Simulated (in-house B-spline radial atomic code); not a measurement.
# RPA and G0W0 on wB97X: the francium ion Fr⁷⁺

Configuration [Xe] 4f14 5d10 6s2, mean-field start wB97X. Computed with a B-spline radial code for spherical atoms: all electrons, scalar-relativistic (spin-free one-electron X2C), finite nucleus, each spin shell either full or empty, empty states to l = 9 with an (l + 1/2)⁻⁴ tail; G0W0 by contour deformation at full frequency.

Without the two-electron picture change, the correlation of inner shells comes somewhat too large for so heavy an element.

Command:
```bash
python run_gw.py task.json out
```
Settings (radii: box in bohr, nucleus in fm):
```
Z                        87
electrons                80
configuration            [Xe] 4f14 5d10 6s2
hamiltonian              x2c
method                   wb97x
lmax                     9
rms_radius               5.6951
spin_polarised           False
box_radius               8.41
intervals                65
ion_configuration        [Xe] 4f14 5d10 6s1
```

Time taken, with all properties: 15 s on 1 thread of Arm Neoverse V1 (shared host).

Energies (hartree):

```json
{"term": "mean-field total", "value": "-24255.93322"}
{"term": "Hartree-Fock functional on these orbitals", "value": "-24247.99818"}
{"term": "direct second order", "value": "-8.1258"}
{"term": "second-order exchange", "value": "2.0067"}
{"term": "SOSEX correction", "value": "1.908"}
```

Task: What is the RPA correlation energy, and what remains with SOSEX?

Result: RPA gives -7.2658 hartree (-2.47 eV per electron); RPA + SOSEX gives -5.3578, and the second-order doubles -6.1191 hartree (no singles). SOSEX takes back 26 % of the RPA value.

Quasi-particle levels (eV):

```tsv
level	occupied	mean field	Σx - vxc	Σc	QP weight	G0W0
6s	yes	-106.08	0.02	?	?	?
5d	yes	-143.92	-5.46	-0.21	0.966	-149.59
6p	no	-77.10	2.68	-1.68	0.979	-76.10
```

G0W0 = mean field + (Σx - vxc) + Σc, with Σc (partial-wave tail included) taken at the quasi-particle energy. Only the outer levels were computed. Levels of low weight are left out.

Task: Where does G0W0 put 6s?

Result: At -108.77 eV, with Σc = -2.71 eV and a quasi-particle weight of 0.977. The tabulated removal energy is 106 ± 2.1 eV (NIST, tabulated theory); the calculation leaves out spin-orbit coupling, Breit and QED terms, and what these don't explain is the method's own error.

Task: What does it cost to remove one electron (to [Xe] 4f14 5d10 6s1) by differences of total energies, each species on its own start (correlation terms add to the Hartree-Fock functional)?

Result: wB97X 108.17 eV, Hartree-Fock functional 105.80 eV, + RPA 108.57 eV, + RPA + SOSEX 108.01 eV, + second order 109.31 eV. Tabulated: 106 ± 2.1 eV (NIST, tabulated theory); the calculation leaves out spin-orbit coupling, Breit and QED terms, and what these don't explain is the method's own error.
